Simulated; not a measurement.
Reactions of C2H9GeN (`[CH3][GeH2][CH2]N`).

Isolated molecules relaxed with PBE0-D4/def2-TZVP; ΔE leaves out vibrations. CCSD(T)/CBS adds triple-zeta CCSD(T) − MP2 to the extrapolated MP2 energy (def2 sets, frozen cores). This one scheme is used for every species. Functionals use def2-TZVPP. B3LYP here is the variant with VWN-RPA as its local correlation; programs differ in this. def2 core potentials past Kr. For Ge, I, Sn outer-core shells are correlated without core-valence functions, which leaves a few kJ/mol of doubt a bond. Scalar relativity is left out up to krypton. One conformer a species, not always the lowest.

| reaction | B3LYP-D4 (kJ/mol) | r2SCAN-D4 (kJ/mol) | HF/CBS(def2) (kJ/mol) | PBE0-D4 (kJ/mol) | CCSD(T)/CBS(def2) (kJ/mol) |
| --- | --- | --- | --- | --- | --- |
| `[CH3][GeH2][CH2]N` + CH₃SH → `C[S][GeH2][CH3]` + CH₃NH₂ | -75 | -75 | -76 | -75 | -71 |
| `[CH3][GeH2][CH2]N` + `[CH2]1[NH][SnH2]1` → `C[N]1[CH2][SnH2]1` + `N[CH2][GeH3]` | 40 | 48 | 34 | 45 | 48 |
| `[CH3][GeH2][CH2]N` + HCl → `[CH3][GeH2][CH2]Cl` + NH₃ | -24 | -25 | -21 | -22 | -25 |
| `[CH3][GeH2][CH2]N` + HI → `[CH3][GeH2][I]` + CH₃NH₂ | -117 | -117 | -133 | -118 | -114 |
| `[CH3][GeH2][CH2]N` + `O=CO` → `[CH3][GeH2][O]C=O` + CH₃NH₂ | -71 | -69 | -83 | -62 | -66 |
| `[CH3][GeH2][CH2]N` + dimethylamine → `CNCCN` + `[CH3][GeH3]` | 0 | -3 | -5 | -2 | 0 |
| `[CH3][GeH2][CH2]N` + H–F → `[CH3][GeH2][F]` + CH₃NH₂ | -94 | -95 | -121 | -84 | -81 |
| `[CH3][GeH2][CH2]N` + `[SiH3]S` → `NC[SiH2]S` + `[CH3][GeH3]` | -17 | -19 | -17 | -18 | -14 |
| `[CH3][GeH2][CH2]N` + `BC` → `C[BH][GeH2][CH3]` + CH₃NH₂ | -14 | -17 | -9 | -18 | -13 |
| `[CH3][GeH2][CH2]N` + `BS` → `BSC` + `N[CH2][GeH3]` | 31 | 32 | 35 | 31 | 36 |

Largest T1 diagnostic: 0.016, for `[CH2]1[NH][SnH2]1`.

Wall-clock times of runs on species here (2 to 15 atoms): PBE0-D4/def2-TZVPP single point (25 runs), 0.15 to 5.5 s each; r2SCAN-D4/def2-TZVPP single point (25 runs), 0.5 to 6 s each; PBE0-D4/def2-TZVP relaxation (25 runs), 0.65 to 78 s each; PBE0-D4/def2-TZVP vibrational analysis (21 runs), 1.2 s to 3.5 min each. They ran on 2 to 4 threads of various AMD EPYC, Arm Neoverse and Intel Xeon processors (where recorded). Some hosts were shared, and the program was a development build.
